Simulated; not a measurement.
Input (B3LYP-D3(BJ)/def2-TZVP):

Input:
```yaml
crystal:
  periodic: [false, false, false]
  atoms:
    - {symbol: C, position_ang: [-1.79403191, 0.58771705, -0.00076091]}
    - {symbol: C, position_ang: [-0.57839288, -0.24739734, -0.33712362]}
    - {symbol: C, position_ang: [0.55909359, -0.07754765, 0.54920981]}
    - {symbol: C, position_ang: [1.91626100, -0.31645796, 0.11059820]}
    - {symbol: Cl, position_ang: [2.59096993, 1.27054840, -0.61024189]}
    - {symbol: Cl, position_ang: [-1.08156259, -2.04941749, -0.18069934]}
    - {symbol: H, position_ang: [-1.54988327, 1.63974670, -0.13687093]}
    - {symbol: H, position_ang: [-2.62536671, 0.33356898, -0.65273007]}
    - {symbol: H, position_ang: [-2.09549238, 0.42726626, 1.03133333]}
    - {symbol: H, position_ang: [-0.30249445, -0.17135525, -1.39003115]}
    - {symbol: H, position_ang: [0.38196593, 0.25797489, 1.55804820]}
    - {symbol: H, position_ang: [1.99341418, -1.02258818, -0.71279355]}
    - {symbol: H, position_ang: [2.61024331, -0.54958651, 0.91298002]}
basis:
  gaussian:
    orbitals: def2-TZVP
hamiltonian:
  xc: b3lyp
  dispersion: d3bj
magnetization: {spin_polarized: true, initial_magnetization: 1}
relax: {f_tol: 0.002, max_steps: 150}
```

Output:

```
Functional definition: B3LYP
integrals: 0.21 GiB planned
1554 factors; their error is unknown
0.32 GiB of the device are held for the grids
1.56 GiB of device memory are held for the factors and their scratch space
mean field: 1.63 GiB planned
mean field evaluation 1: about -29296.8897 eV, gradient 5.1e1 eV
mean field evaluation 2: about -29281.1013 eV, gradient 7.3e1 eV
mean field evaluation 4: about -29309.5220 eV, gradient 5.2e0 eV
mean field evaluation 8: about -29309.6517 eV, gradient 1.8e-1 eV
mean field evaluation 16: about -29309.6821 eV, gradient 7.3e-4 eV
mean field -29309.68211352 eV, -1077.1109508559 hartree, gradient 7.7e-5 eV, S^2 0.756075; 0 other end points of the search recorded, 0 dependent functions left out
the calculation of the forces begins
reference -29309.68241198 eV, -1077.1109618239 hartree; 33, 32 occupied and 207, 208 virtual orbitals, 1554 factors
relax step   1: F+E_penalty+E_count = -29310.25932623 eV  Δ(F+E_penalty+E_count) = +0.000e0 eV  max|allowed force component| = 3.332e-1 eV/Å  Δτ_max = 0.0000 Å  (33 SCF iters, accepted)
these checks for a lower state are left out or cut short: starts, cluster_reference, orbital_swaps, neighbouring_geometries, increment
integrals: 0.21 GiB planned
1554 factors; their error is unknown
0.32 GiB of the device are held for the grids
1.56 GiB of device memory are held for the factors and their scratch space
mean field: 1.63 GiB planned
mean field -29309.69861616 eV, -1077.1115573166 hartree, gradient 1.9e-5 eV, S^2 0.756038; 0 other end points of the search recorded, 0 dependent functions left out
the calculation of the forces begins
reference -29309.69891550 eV, -1077.1115683172 hartree; 33, 32 occupied and 207, 208 virtual orbitals, 1554 factors
relax step   2: F+E_penalty+E_count = -29310.27243384 eV  Δ(F+E_penalty+E_count) = -1.311e-2 eV  max|allowed force component| = 1.571e-1 eV/Å  Δτ_max = 0.0346 Å  (35 SCF iters, accepted)
these checks for a lower state are left out or cut short: starts, cluster_reference, orbital_swaps, neighbouring_geometries, increment
integrals: 0.21 GiB planned
1554 factors; their error is unknown
0.32 GiB of the device are held for the grids
1.56 GiB of device memory are held for the factors and their scratch space
mean field: 1.62 GiB planned
mean field evaluation 32: about -29309.7008 eV, gradient 1.3e-5 eV
mean field -29309.70077319 eV, -1077.1116365862 hartree, gradient 1.3e-5 eV, S^2 0.756018; 0 other end points of the search recorded, 0 dependent functions left out
the calculation of the forces begins
reference -29309.70107257 eV, -1077.1116475880 hartree; 33, 32 occupied and 207, 208 virtual orbitals, 1554 factors
relax step   3: F+E_penalty+E_count = -29310.27409975 eV  Δ(F+E_penalty+E_count) = -1.666e-3 eV  max|allowed force component| = 5.304e-2 eV/Å  Δτ_max = 0.0150 Å  (36 SCF iters, accepted)
these checks for a lower state are left out or cut short: starts, cluster_reference, orbital_swaps, neighbouring_geometries, increment
integrals: 0.21 GiB planned
1554 factors; their error is unknown
0.32 GiB of the device are held for the grids
1.56 GiB of device memory are held for the factors and their scratch space
mean field: 1.62 GiB planned
mean field -29309.70105862 eV, -1077.1116470753 hartree, gradient 1.3e-5 eV, S^2 0.755985; 0 other end points of the search recorded, 0 dependent functions left out
the calculation of the forces begins
reference -29309.70135784 eV, -1077.1116580716 hartree; 33, 32 occupied and 207, 208 virtual orbitals, 1554 factors
relax step   4: F+E_penalty+E_count = -29310.27494176 eV  Δ(F+E_penalty+E_count) = -8.420e-4 eV  max|allowed force component| = 4.123e-2 eV/Å  Δτ_max = 0.0268 Å  (35 SCF iters, accepted)
these checks for a lower state are left out or cut short: starts, cluster_reference, orbital_swaps, neighbouring_geometries, increment
integrals: 0.21 GiB planned
1554 factors; their error is unknown
0.32 GiB of the device are held for the grids
1.56 GiB of device memory are held for the factors and their scratch space
mean field: 1.62 GiB planned
mean field -29309.70092137 eV, -1077.1116420316 hartree, gradient 1.2e-5 eV, S^2 0.755972; 0 other end points of the search recorded, 0 dependent functions left out
the calculation of the forces begins
reference -29309.70122063 eV, -1077.1116530291 hartree; 33, 32 occupied and 207, 208 virtual orbitals, 1554 factors
relax step   5: F+E_penalty+E_count = -29310.27497421 eV  Δ(F+E_penalty+E_count) = -3.245e-5 eV  max|allowed force component| = 6.460e-2 eV/Å  Δτ_max = 0.0147 Å  (35 SCF iters, accepted)
these checks for a lower state are left out or cut short: starts, cluster_reference, orbital_swaps, neighbouring_geometries, increment
integrals: 0.21 GiB planned
1554 factors; their error is unknown
0.32 GiB of the device are held for the grids
1.56 GiB of device memory are held for the factors and their scratch space
mean field: 1.62 GiB planned
mean field -29309.70066854 eV, -1077.1116327403 hartree, gradient 2.2e-5 eV, S^2 0.755904; 0 other end points of the search recorded, 0 dependent functions left out
the calculation of the forces begins
reference -29309.70096784 eV, -1077.1116437393 hartree; 33, 32 occupied and 207, 208 virtual orbitals, 1554 factors
relax step   6: F+E_penalty+E_count = -29310.27630819 eV  Δ(F+E_penalty+E_count) = -1.334e-3 eV  max|allowed force component| = 5.821e-2 eV/Å  Δτ_max = 0.0745 Å  (33 SCF iters, accepted)
these checks for a lower state are left out or cut short: starts, cluster_reference, orbital_swaps, neighbouring_geometries, increment
integrals: 0.21 GiB planned
1554 factors; their error is unknown
0.32 GiB of the device are held for the grids
1.56 GiB of device memory are held for the factors and their scratch space
mean field: 1.63 GiB planned
mean field -29309.70035088 eV, -1077.1116210663 hartree, gradient 1.3e-5 eV, S^2 0.755874; 0 other end points of the search recorded, 0 dependent functions left out
the calculation of the forces begins
reference -29309.70065025 eV, -1077.1116320680 hartree; 33, 32 occupied and 207, 208 virtual orbitals, 1554 factors
relax step   7: F+E_penalty+E_count = -29310.27668419 eV  Δ(F+E_penalty+E_count) = -3.760e-4 eV  max|allowed force component| = 3.003e-2 eV/Å  Δτ_max = 0.0332 Å  (34 SCF iters, accepted)
these checks for a lower state are left out or cut short: starts, cluster_reference, orbital_swaps, neighbouring_geometries, increment
integrals: 0.21 GiB planned
1554 factors; their error is unknown
0.32 GiB of the device are held for the grids
1.56 GiB of device memory are held for the factors and their scratch space
mean field: 1.63 GiB planned
mean field evaluation 64: about -29309.6995 eV, gradient 4.0e-1 eV
mean field -29309.69996579 eV, -1077.1116069146 hartree, gradient 1.3e-5 eV, S^2 0.755818; 0 other end points of the search recorded, 0 dependent functions left out
the calculation of the forces begins
reference -29309.70026517 eV, -1077.1116179168 hartree; 33, 32 occupied and 207, 208 virtual orbitals, 1554 factors
relax step   8: F+E_penalty+E_count = -29310.27686005 eV  Δ(F+E_penalty+E_count) = -1.759e-4 eV  max|allowed force component| = 2.173e-2 eV/Å  Δτ_max = 0.0220 Å  (34 SCF iters, accepted)
these checks for a lower state are left out or cut short: starts, cluster_reference, orbital_swaps, neighbouring_geometries, increment
integrals: 0.21 GiB planned
1554 factors; their error is unknown
0.32 GiB of the device are held for the grids
1.56 GiB of device memory are held for the factors and their scratch space
mean field: 1.62 GiB planned
mean field -29309.70009905 eV, -1077.1116118119 hartree, gradient 1.3e-5 eV, S^2 0.755819; 0 other end points of the search recorded, 0 dependent functions left out
the calculation of the forces begins
reference -29309.70039851 eV, -1077.1116228167 hartree; 33, 32 occupied and 207, 208 virtual orbitals, 1554 factors
relax step   9: F+E_penalty+E_count = -29310.27689465 eV  Δ(F+E_penalty+E_count) = -3.460e-5 eV  max|allowed force component| = 1.660e-2 eV/Å  Δτ_max = 0.0133 Å  (34 SCF iters, accepted)
these checks for a lower state are left out or cut short: starts, cluster_reference, orbital_swaps, neighbouring_geometries, increment
integrals: 0.21 GiB planned
1554 factors; their error is unknown
0.32 GiB of the device are held for the grids
1.56 GiB of device memory are held for the factors and their scratch space
mean field: 1.62 GiB planned
mean field -29309.70012288 eV, -1077.1116126876 hartree, gradient 1.3e-5 eV, S^2 0.755823; 0 other end points of the search recorded, 0 dependent functions left out
the calculation of the forces begins
reference -29309.70042230 eV, -1077.1116236912 hartree; 33, 32 occupied and 207, 208 virtual orbitals, 1554 factors
relax step  10: F+E_penalty+E_count = -29310.27692519 eV  Δ(F+E_penalty+E_count) = -3.054e-5 eV  max|allowed force component| = 1.931e-3 eV/Å  Δτ_max = 0.0039 Å  (36 SCF iters, accepted)
integrals: 0.21 GiB planned
1554 factors; their error is unknown
0.32 GiB of the device are held for the grids
1.56 GiB of device memory are held for the factors and their scratch space
mean field: 1.62 GiB planned
mean field evaluation 96: about -29309.6691 eV, gradient 2.9e-1 eV
mean field -29309.70012288 eV, -1077.1116126876 hartree, gradient 1.3e-5 eV, S^2 0.755823; 1 other end points of the search recorded, 0 dependent functions left out
the calculation of the forces begins
reference -29309.70042230 eV, -1077.1116236912 hartree; 33, 32 occupied and 207, 208 virtual orbitals, 1554 factors
Total energy: -29310.27722461 eV, -1077.1328207851 hartree
Atom 0 at    -1.809409     0.580250     0.014544 Å, force     0.001602    -0.001931    -0.000315 eV/Å
Atom 1 at    -0.579769    -0.226327    -0.337348 Å, force    -0.001322     0.001744     0.000997 eV/Å
Atom 2 at     0.558691    -0.056350     0.568437 Å, force     0.000092     0.001743     0.001839 eV/Å
Atom 3 at     1.926926    -0.314394     0.128174 Å, force     0.000152    -0.000834    -0.000439 eV/Å
Atom 4 at     2.586140     1.173406    -0.780146 Å, force    -0.000271    -0.001281     0.000935 eV/Å
Atom 5 at    -1.035342    -2.052710    -0.313965 Å, force     0.000052    -0.000216    -0.000694 eV/Å
Atom 6 at    -1.572414     1.644002    -0.063852 Å, force    -0.000072     0.000626    -0.000032 eV/Å
Atom 7 at    -2.631237     0.354623    -0.662721 Å, force    -0.000017    -0.000178    -0.000007 eV/Å
Atom 8 at    -2.131288     0.370108     1.034845 Å, force     0.000182    -0.000167    -0.000214 eV/Å
Atom 9 at    -0.284903    -0.078507    -1.374355 Å, force    -0.000259    -0.000730     0.000148 eV/Å
Atom 10 at     0.376333     0.281933     1.580381 Å, force     0.000383     0.000022    -0.001762 eV/Å
Atom 11 at     1.996181    -1.121765    -0.596223 Å, force    -0.000591     0.000840    -0.000615 eV/Å
Atom 12 at     2.624815    -0.471796     0.943147 Å, force     0.000070     0.000364     0.000158 eV/Å
Dipole moment:    -0.105793     0.128051     0.221737 e Å
```
